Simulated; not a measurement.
Polarisability of the astatine ion At5+, [Hg], at imaginary frequency. Method: non-relativistic Kohn-Sham, LB94 model potential, spin-polarised, spherical densities, point nucleus; relativity is left out, which matters for an element this heavy; computed with a radial shooting solver on a logarithmic mesh with Libxc functionals. Response by self-consistent Sternheimer equations with the Hartree and adiabatic LDA kernel.

| w (hartree) | alpha1(iw) (bohr^3) | alpha2(iw) (bohr^5) |
|---|---|---|
| 0.00266 | 7.952 | 17.66 |
| 0.0143 | 7.947 | 17.66 |
| 0.0360 | 7.921 | 17.65 |
| 0.0697 | 7.836 | 17.60 |
| 0.118 | 7.631 | 17.47 |
| 0.186 | 7.214 | 17.19 |
| 0.280 | 6.496 | 16.62 |
| 0.413 | 5.474 | 15.56 |
| 0.605 | 4.298 | 13.75 |
| 0.892 | 3.199 | 11.06 |
| 1.35 | 2.296 | 7.804 |
| 2.12 | 1.543 | 4.734 |
| 3.59 | 0.8745 | 2.422 |
| 6.94 | 0.3586 | 0.9254 |
| 17.5 | 0.09138 | 0.1878 |

Static values: alpha1 = 7.952 bohr^3 (1.178 angstrom^3; uncoupled 15.52), alpha2 = 17.66 bohr^5, alpha3 = 84.58 bohr^7. C6 = 36.65, C8 = 506.8, triple-dipole C9 = 189.8 atomic units. One-pole (London) frequency 4 C6 / (3 alpha1^2) = 0.773 hartree, against 2.585 for minus the highest occupied eigenvalue.

The run behind this needed 1.8 s of wall time on one thread (processor not recorded).
